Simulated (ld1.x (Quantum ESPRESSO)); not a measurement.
**iridium (Ir): ultrasoft pseudisation with LDA (PZ), fully relativistic reference atom.**

| Quantity | Value |
| --- | --- |
| Element | iridium (Ir) |
| Generator | ld1.x (Quantum ESPRESSO) 7.5 |
| Type | ultrasoft |
| Functional | LDA (PZ) |
| Relativity | fully relativistic |
| Frozen core | [Kr] 4d10 4f14 5s2 |
| Valence charge | 15 |
| Reference configuration | 5p6 5d7 6s1 6p1 |
| Partial waves | 6s (bound): rcut 1.40, rcutus 1.80 bohr; 6s channel at 3.4 Ry: rcut 1.40, rcutus 1.80 bohr; 5p (bound): rcut 2.05, rcutus 2.25 bohr; 6p (bound): rcut 2.05, rcutus 2.25 bohr; 5d (bound): rcut 1.80, rcutus 2.30 bohr; 5d channel at 3.5 Ry: rcut 1.80, rcutus 2.30 bohr |
| Local potential | all-electron potential smoothed inside 1.55 bohr (lloc = -1) |
| Core correction | a·sin(br)/r model core, default radius (core density twice the valence density) |
| Augmentation charge | PSQ, inside the norm-conserving radii |

Open shells are filled in proportion to 2j + 1 (rel_dist='average').

All-electron outer shells of the reference configuration (LDA (PZ), scalar-relativistic, ld1.x):

```tsv
shell	level (eV)	outermost node (bohr)	outermost maximum (bohr)
5s	-100.18	0.50	0.89
4f	-64.42	–	0.39
5p	-56.81	0.54	1.01
5d	-9.12	0.59	1.29
6s	-7.89	1.17	2.35
6p	-2.29	1.39	3.30
```

Problem. Does this generation succeed?

Solution. No. ld1.x (Quantum ESPRESSO) 7.5 stopped with "chargeps: negative rho": the pseudo-density turned negative during the self-consistent test, most likely because a state had been found with a wrong node count and its wave set to zero before. Before that it printed "Warning: n=1, l=0 expected 0 nodes, found 1".

Run time: the calculation behind this lasted 0.85 s of wall time on one thread (processor not recorded).
